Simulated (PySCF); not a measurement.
How well do the runs reproduce experiment for metadifluorobenzene?

**Measured values to compare with.**

NIST CCCBDB Release 22 (SRD 101), experimental dipoles lists, for the gas: dipole moment (dielectric constant against temperature) 1.58 D.

The results are set against them at the end.

Species: metadifluorobenzene, C₆H₄F₂.
Atom-mapped SMILES: `[F:1][c:2]1[cH:3][cH:4][cH:5][c:6]([F:7])[cH:8]1` (hydrogens: H9 on C3; H10 on C4; H11 on C5; H12 on C8)

Structure used (PBE0-D3(BJ)/def2-TZVP), in Å, numbered top down from 1:
```
atom  x, y, z in Å
F1    -1.520   -1.529    1.599
C2    -0.753   -0.776    0.806
C3     0.603   -1.033    0.745
C4     1.385   -0.242   -0.083
C5     0.826    0.782   -0.832
C6    -0.536    0.997   -0.733
F7    -1.091    1.980   -1.447
C8    -1.353    0.233    0.078
H9     1.025   -1.836    1.335
H10    2.451   -0.427   -0.146
H11    1.423    1.408   -1.482
H12   -2.416    0.418    0.141
```

The PySCF runs (gas phase, on this PBE0-D3(BJ)/def2-TZVP geometry; no spin–orbit coupling):

```
                              level                                                                                         job  basis functions
PBE0-D3(BJ)/def2-TZVP, grid level 2                                geometry optimisation from a GFN2-xTB start shaken at random              272
                     B97-2/pcSseg-2                                                          shieldings, ring-centre shieldings              344
                       KT3/pcSseg-2                                                          shieldings, ring-centre shieldings              344
                      PBE0/pcSseg-2                             shieldings, ring-centre shieldings, charges and field gradients              344
                   wB97X-D/pcSseg-2                                                          shieldings, ring-centre shieldings              344
              CAM-B3LYP/aug-cc-pVTZ                          10 singlets by full TDDFT, 4 Tamm–Dancoff triplets, polarisability              460
                   PBE0/aug-cc-pVTZ  10 singlets by full TDDFT, 4 Tamm–Dancoff triplets, polarisability, dynamic polarisability              460
                wB97X-D/aug-cc-pVTZ               10 singlets by full TDDFT, 4 Tamm–Dancoff triplets, polarisability, ΔSCF ions              460
                        B3LYP/pcJ-2                spin–spin couplings from 12 perturbed nuclei, spin–dipole term for 2 of them              504
                        B97-2/pcJ-2                spin–spin couplings from 12 perturbed nuclei, spin–dipole term for 2 of them              504
                         PBE0/pcJ-2                spin–spin couplings from 12 perturbed nuclei, spin–dipole term for 2 of them              504
```

**Comparison with experiment**

**Dipole moment.** Measured: 1.58 D (NIST CCCBDB Release 22 (SRD 101), experimental dipoles).

```tsv
level	computed (D)	computed − measured (D)	% (from the printed values)
PBE0-D3(BJ)/def2-TZVP	1.43	-0.15	-9
B97-2/pcSseg-2	1.47	-0.11	-7
KT3/pcSseg-2	1.36	-0.22	-14
PBE0/pcSseg-2	1.48	-0.10	-6
wB97X-D/pcSseg-2	1.50	-0.08	-5
CAM-B3LYP/aug-cc-pVTZ	1.53	-0.05	-3
PBE0/aug-cc-pVTZ	1.44	-0.14	-9
wB97X-D/aug-cc-pVTZ	1.46	-0.12	-8
B3LYP/pcJ-2	1.50	-0.08	-5
B97-2/pcJ-2	1.47	-0.11	-7
PBE0/pcJ-2	1.48	-0.10	-6
```

Closest is CAM-B3LYP/aug-cc-pVTZ (-0.05 D), furthest KT3/pcSseg-2 (-0.22 D); one molecule doesn't rank methods. All 11 levels lie below the measurement. The computed dipoles belong to one fixed geometry; measured ones are averaged over vibrations unless marked μe. Magnitudes are compared, not signs.

No measured geometry was used, and the causes of the misses weren't examined.

Time and hardware: 11 timed runs behind this (inputs of 12 atoms) took 47 s to 4.9 min of wall time each (median 2 min), on 2 threads of Intel Xeon Platinum 8259CL. For example: PBE0/pcSseg-2 NMR shielding, 47 s; wB97X-D/pcSseg-2 NMR shielding, 59 s; TDDFT PBE0/aug-cc-pVTZ, 1.9 min; PBE0/pcJ-2 indirect spin-spin coupling, 2.2 min; B97-2/pcJ-2 indirect spin-spin coupling, 2.5 min; TDDFT wB97X-D/aug-cc-pVTZ, 4.9 min. This isn't a like-for-like benchmark. The hosts were shared with other jobs.
